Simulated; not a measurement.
Zn, 30 electrons, occupied as [Ar] 3d9 4s2 4p1 (not the ground configuration).

Calculated with a radial shooting solver on a logarithmic mesh with Libxc functionals: scalar-relativistic Kohn-Sham, MS2 meta-GGA, spin-polarised, spherical densities, finite nucleus; open shells are filled with parallel spins first; meta-GGA in the generalised Kohn-Sham scheme; Fermi nuclear charge, rms radius 3.9283 fm.

Energy parts (eV):
total: -48861.581
kinetic: 49641.166
electron-nucleus: -117500.286
Hartree: 20934.219
exchange-correlation: -1936.680

Orbitals (lengths in bohr, moments of r in powers of bohr; r(max) is where P^2 peaks):
| orbital | occ. | eigenvalue (eV) | <r> | <r^2> | r(max) |
|---|---|---|---|---|---|
| 1s up | 1 | -9552.835 | 0.05027 | 0.003401 | 0.03290 |
| 1s down | 1 | -9552.795 | 0.05027 | 0.003401 | 0.03290 |
| 2s up | 1 | -1176.605 | 0.2256 | 0.06005 | 0.1888 |
| 2s down | 1 | -1176.115 | 0.2255 | 0.06000 | 0.1888 |
| 2p up | 3 | -1017.501 | 0.1983 | 0.04821 | 0.1524 |
| 2p down | 3 | -1017.029 | 0.1982 | 0.04816 | 0.1524 |
| 3s up | 1 | -142.4482 | 0.6749 | 0.5250 | 0.5868 |
| 3s down | 1 | -140.9732 | 0.6757 | 0.5263 | 0.5871 |
| 3p up | 3 | -94.5926 | 0.7054 | 0.5858 | 0.5916 |
| 3p down | 3 | -93.1261 | 0.7067 | 0.5881 | 0.5921 |
| 3d up | 5 | -18.7730 | 0.8443 | 0.9329 | 0.5613 |
| 3d down | 4 | -17.3689 | 0.8507 | 0.9489 | 0.5629 |
| 4s up | 1 | -9.0421 | 2.413 | 6.754 | 1.959 |
| 4s down | 1 | -8.1539 | 2.416 | 6.778 | 1.957 |
| 4p up | 1 | -2.8896 | 3.384 | 13.71 | 2.591 |
| 4p down | 0 | -1.9127 | 3.420 | 14.18 | 2.576 |

The highest occupied level is 4p up at -2.890 eV. Spin moment in Bohr magnetons: 2. Summed over all electrons, <r^2> = 40.69 bohr^2, which gives a Langevin (diamagnetic) susceptibility term of -32.2 x 10^-6 cm^3/mol. The density falls to 0.001 e/bohr^3 at r = 4.46 bohr. The electron density at the nucleus is 2.535e+04 e/bohr^3 (large components only). The spin density at the nucleus is -0.450 e/bohr^3 (1s -0.088, 2s -1.037, 3s 0.691, 4s -0.015).

Time and hardware: the calculation behind this took 0.21 s on one thread (processor not recorded).
